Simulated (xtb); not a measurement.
Here is a job for xtb.
```
$ xtb mol.xyz --gfn 2 --opt vtight --json

# file mol.xyz
9

Si    -0.01820879     0.04236597     1.27497958
C      0.60037809     1.34141904     0.02725945
H      0.13366311     2.31322824     0.24856403
H      0.38780949     1.06149122    -1.01795395
H      1.61680247     1.53731897     0.15399325
C     -0.62500138    -1.32887859    -0.00186973
H      0.21677792    -1.81830217    -0.44695113
H     -1.28557296    -0.96135391    -0.77596561
H     -1.14494171    -2.12085614     0.55718161
```

Question: What does this run give for the HOMO-LUMO gap, dipole moment, total energy at the end of the optimisation?

Answer: 
The HOMO-LUMO gap is 2.35 eV and the dipole moment is 0.83 D. The total energy at the end of the optimisation is -244.7600 eV.
